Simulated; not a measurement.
Reaction (formal exchange of groups at a C–Si bond): `O[Si](O)(F)C[SiH2]Cl` + CH₃OH → `OCC[SiH2]Cl` + `O[SiH](O)F`

Gas-phase electronic energies from the program, PBE0-D4/def2-TZVP geometries. CCSD(T)/CBS is the MP2 limit (def2-TZVPP, def2-QZVPP) plus CCSD(T) − MP2 in def2-TZVPP, frozen cores. This one scheme is used for every species. One conformer a species, not always the lowest.

`O[Si](O)(F)C[SiH2]Cl`:

Z-matrix (Å, degrees):
```
Si
O 1 1.627
F 1 1.598 2 108.8
O 1 1.623 2 108.1 3 -119.4
C 1 1.848 2 114.1 3 119.1
H 2 0.961 1 117.1 3 -61.8
H 4 0.959 1 118.2 2 38.1
Si 5 1.857 1 115.8 2 -70.7
H 5 1.094 1 108.5 2 52.7
H 5 1.097 1 108.4 2 168.9
Cl 8 2.076 5 109.6 1 48.1
H 8 1.479 5 111.7 1 -70.1
H 8 1.482 5 112.0 1 165.6
```

CH₃OH:

Cartesian coordinates in Å:
```
C 0.104 -0.216 0.263
O -0.035 0.997 -0.441
H 0.673 0.002 1.167
H 0.653 -0.972 -0.311
H -0.863 -0.638 0.564
H -0.532 0.828 -1.243
```

`OCC[SiH2]Cl`:

```xyz
12

O    -0.596    2.055   -1.134
C    -0.318    0.685   -0.941
C    -0.055    0.331    0.513
Si    0.196   -1.488    0.841
Cl    1.862   -2.155   -0.177
H     0.186    2.559   -0.892
H     0.527    0.364   -1.565
H    -1.203    0.156   -1.304
H    -0.900    0.663    1.129
H     0.833    0.860    0.881
H    -0.958   -2.290    0.364
H     0.425   -1.740    2.284
```

`O[SiH](O)F`:

```xyz
7

O     0.455   -0.867   -0.943
Si    0.026    0.387    0.005
O    -1.376    0.032    0.733
F     1.197    0.622    1.061
H     1.377   -0.964   -1.186
H    -0.161    1.653   -0.716
H    -1.517   -0.863    1.046
```

| species | MP2/CBS(def2) energy (Eh) |
| --- | --- |
| `O[Si](O)(F)C[SiH2]Cl` | -1329.90857 |
| CH₃OH | -115.58363 |
| `OCC[SiH2]Cl` | -904.30463 |
| `O[SiH](O)F` | -541.16515 |

Problem. Work out ΔE.

Solution. ΔE = (-904.30463) + (-541.16515) − (-1329.90857) − (-115.58363) = 0.02242 Eh = +58.9 kJ/mol. CCSD(T)/CBS gives +58.0 kJ/mol.

Largest T1 diagnostic among the species: 0.011.

In def2-TZVPP, CCSD(T) changes the Hartree–Fock value by +7.1 kJ/mol (the triples alone add +1.0 kJ/mol) and MP2 changes it by +8.0 kJ/mol. The D4 term adds +10.0 kJ/mol with B3LYP and +5.6 kJ/mol with PBE0; it sums over pairs of atoms, weighted by their polarisabilities, and B3LYP, whose exchange is more repulsive, gets the larger term.

B3LYP here is the variant with VWN-RPA as its local correlation; programs differ in this.

Wall times of runs on species here (6 to 13 atoms): PBE0-D4/def2-TZVPP single point (4 runs), 1.2 to 3.6 s each on 2 to 4 threads, plus one NVIDIA H100 GPU for one of the runs; MP2/def2-QZVPP single point (2 runs), 6 to 29 s each on 2 to 4 threads, plus one NVIDIA H100 GPU for one of the runs; PBE0-D4/def2-TZVP relaxation (4 runs), 6 to 49 s each on 2 to 4 threads, plus one NVIDIA H100 GPU for one of the runs; PBE0-D4/def2-TZVP vibrational analysis (3 runs), 29 s to 3.6 min each on 2 to 4 threads. They ran on AMD EPYC 7R13 or Arm Neoverse V1 (where recorded). Some hosts and some GPUs were shared, so the times are rough. The program was a development build.
